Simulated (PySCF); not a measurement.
A species of formula C3H6O2Si has this rotational fingerprint, computed with PBE0-D3(BJ)/def2-SVP geometry optimisation, gas phase (PySCF 2.14.0):

| Property | Result |
| --- | --- |
| Rotational constants | A = 4808, B = 2451, C = 1810 MHz |
| Dipole components | \|μa\| = 1.52 D, \|μb\| = 1.12 D, \|μc\| = 0.99 D |
| Inertial defect | -32.08 u·Å² |
| κ | -0.57 |

Question: Which structure is it? (One computed conformer of each.)
A. `[CH:1]#[C:2][Si@H:3]([OH:4])[O:5][CH3:6]` with C2–Si3–O4–H -56°, C2–Si3–O5–C6 -43°
B. `[CH2:1]=[CH:2][SiH2:3][C:4](=[O:5])[OH:6]` with C1–C2–Si3–C4 130°, C2–Si3–C4–O5 15°, Si3–C4–O6–H -178°
C. `[CH3:1][C:2]1=[CH:3][O:4][Si@H:5]1[OH:6]` with O4–Si5–O6–H 60°
D. `[O:1]=[CH:2]/[CH:3]=[CH:4]/[O:5][SiH3:6]` with O1–C2–C3–C4 0°, C3–C4–O5–Si6 170°

Answer: C. It is CC1=CO[Si@H]1O, an asymmetric top, point group C1. The candidates at the same level (rigid rotor, commonest isotopes):

| SMILES | A (MHz) | B (MHz) | C (MHz) | μa (D) | μb (D) | μc (D) | Δ (u·Å²) | point group | rotor |
| --- | --- | --- | --- | --- | --- | --- | --- | --- | --- |
| C#C[Si@H](O)OC | 3161 | 2624 | 1560 | 0.75 | 1.97 | 1.03 | -28.52 | C1 | asymmetric top |
| O=C/C=C/O[SiH3] | 11362 | 1093 | 1010 | 3.16 | 1.01 | 0.13 | -6.53 | – | near-prolate asymmetric top |
| CC1=CO[Si@H]1O | 4808 | 2451 | 1810 | 1.52 | 1.12 | 0.99 | -32.08 | C1 | asymmetric top |
| C=C[SiH2]C(=O)O | 6373 | 1565 | 1342 | 0.31 | 0.79 | 0.32 | -25.59 | C1 | near-prolate asymmetric top |

`C#C[Si@H](O)OC` has A 34 % too low; `C=C[SiH2]C(=O)O` has B 36 % too low; `O=C/C=C/O[SiH3]` has A 136 % too high. No structure here is proved a minimum.

Timing: 4 timed runs behind this (PBE0-D3(BJ)/def2-SVP geometry optimisation; inputs of 12 atoms) took 46 to 91 s of wall time each, on one thread of various Arm Neoverse processors. The hosts were shared, so the times are rough.
